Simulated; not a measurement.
Reactions of `CNBCN`.

Program: an electronic-structure code. Geometries: PBE0-D4/def2-TZVP. ΔE: electronic, gas phase. CCSD(T)/CBS is the MP2 limit (def2-TZVPP, def2-QZVPP) plus CCSD(T) − MP2 in def2-TZVPP, frozen cores. This one scheme is used for every species. Double bonds are as drawn, so ΔE can hold a change between cis and trans. def2 core potentials past Kr. For Ge, Te outer-core shells are correlated without core-valence functions, which leaves a few kJ/mol of doubt a bond. Scalar relativity is left out up to krypton. Each species was taken in one conformer, which may not be the lowest.

| reaction | HF/CBS(def2) (eV) |
| --- | --- |
| `CNBCN` + `[OH][AlH]/[CH]=C/F` → `NCB/C=C/F` + `C[NH][AlH][OH]` | 0.38 |
| `CNBCN` + `O[SiH](O)F` → `CNBF` + `NC[SiH](O)O` | 0.35 |
| `CNBCN` + `CCS` → `CCSCN` + `BNC` | 0.29 |
| `CNBCN` + `FC[TeH]` → `NCB[TeH]` + `CNCF` | 0.46 |
| `CNBCN` + H–F → `NCBF` + CH₃NH₂ | -0.31 |
| `CNBCN` + `B[NH][GeH3]` → `BNBNC` + `N[CH2][GeH3]` | -0.43 |
| `CNBCN` + `NCO[SiH3]` → `CNB[SiH3]` + `NCOCN` | 1.53 |
| `CNBCN` + `CO[SiH](C)F` → `COBCN` + `CN[SiH](C)F` | 0.43 |
| `CNBCN` + `O[Si](F)(F)F` → `NCBO` + `CN[Si](F)(F)F` | 0.31 |
| `CNBCN` + H–F → `CNBF` + CH₃NH₂ | -1.76 |

Give the CCSD(T)/CBS values in the same order. (Estimate.)

The program gave: 0.45, 0.29, 0.20, 0.48, -0.01, -0.50, 1.38, 0.43, 0.25, -1.43 eV.

Largest T1 diagnostic: 0.014, for `CNB[SiH3]`.

Wall times of runs on species here (2 to 14 atoms): PBE0-D4/def2-TZVPP single point (28 runs), 0.15 to 4.8 s each; PBE0-D4/def2-TZVP vibrational analysis (20 runs), 1.2 s to 3.5 min each. They ran on 2 to 4 threads of various AMD EPYC, Arm Neoverse and Intel Xeon processors (where recorded). Some hosts were shared, and the program was a development build.
